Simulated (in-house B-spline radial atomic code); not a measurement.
Ionisation energies along the 74-electron series, configuration 1s2 2s2 2p6 3s2 3p6 3d10 4s2 4p6 4d10 4f14 5s2 5p6 5d3/2(4) 5d5/2(2), as differences of self-consistent energies. Dirac energy differences include first-order Breit, QED and recoil terms. NIST's values go from ground level to ground level; the uncertainty of those that are theory runs from under 0.1 % in few-electron ions to several per cent in heavy many-electron ones. Computed with an all-electron radial atomic-structure program (B-spline basis): Dirac-Hartree-Fock, jj configuration that fills j = l - 1/2 first, finite nuclei.

A number in brackets counts the electrons of a j subshell.

```tsv
ion	configuration after	ionisation energy (eV)	IE/(q+1)² (eV)	-ε less Coulomb ΔSCF (eV)	Breit and QED recoil part (eV)	tabulated value (eV)	computed minus tabulated (eV)
Fm26+	[Xe] 4f14 5d3/2(4) 5d5/2(1)	748.0	1.026	0.7972	-0.28117	749	-1.0
Md27+	[Xe] 4f14 5d3/2(4) 5d5/2(1)	792.9	1.0114	0.79884	-0.31026	794	-1.1
No28+	[Xe] 4f14 5d3/2(4) 5d5/2(1)	?	?	?	?	?	?
Lr29+	[Xe] 4f14 5d3/2(4) 5d5/2(1)	?	?	?	?	?	?
Rf30+	[Xe] 4f14 5d3/2(4) 5d5/2(1)	934.6	0.97253	0.804	-0.40698	936	-1.4
Db31+	[Xe] 4f14 5d3/2(4) 5d5/2(1)	984.1	0.96102	0.80577	-0.44248	985	-0.9
```

Fill in the row of No28+.

ionisation energy (eV): 839.0; IE/(q+1)² (eV): 0.99765; -ε less Coulomb ΔSCF (eV): 0.80053; Breit and QED recoil part (eV): -0.3409; tabulated value (eV): 840; computed minus tabulated (eV): -1.0.

Fill in the row of Lr29+.

ionisation energy (eV): 886.2; IE/(q+1)² (eV): 0.98472; -ε less Coulomb ΔSCF (eV): 0.80225; Breit and QED recoil part (eV): -0.37314; tabulated value (eV): 888; computed minus tabulated (eV): -1.8.

Cost: 12 timed runs behind this took 0.72 to 1.2 s of wall time each (median 1.1 s), on one thread (processor not recorded).
